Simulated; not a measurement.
Results of a calculation; reference values are marked as such.
Q: The mean radii <r> (bohr) of the occupied orbitals of an atom or ion are listed with their occupations. Code: a radial shooting solver on a logarithmic mesh with Libxc functionals. Model: scalar-relativistic Kohn-Sham, PBEsol, spin-polarised, spherical densities, finite nucleus; Fermi nuclear charge, rms radius of each element as measured or else 0.836 A^(1/3) + 0.57 fm.

| orbital | occ. | <r> |
|---|---|---|
| 1s up | 1 | 0.01240 |
| 1s down | 1 | 0.01240 |
| 2s up | 1 | 0.05158 |
| 2s down | 1 | 0.05158 |
| 2p up | 3 | 0.04879 |
| 2p down | 3 | 0.04879 |
| 3s up | 1 | 0.1267 |
| 3s down | 1 | 0.1268 |
| 3p up | 3 | 0.1296 |
| 3p down | 1 | 0.1296 |

Name the element and its charge. Open shells, if any, are filled with parallel spins first.

A: Z = 98, californium, charge +82: Cf82+ in [Ne] 3s2 3p4. The 1s radius gives Z: for a bare nucleus <r> = (2 gamma + 1)/(2Z) with gamma = sqrt(1 - (Z/c)^2), 0.01223 bohr for Z = 98, and screening makes it slightly larger (0.01240 here). The occupations add up to 16, and the charge is Z minus that.

Time and hardware: the calculation behind this took 0.11 s of wall time on one thread (processor not recorded).
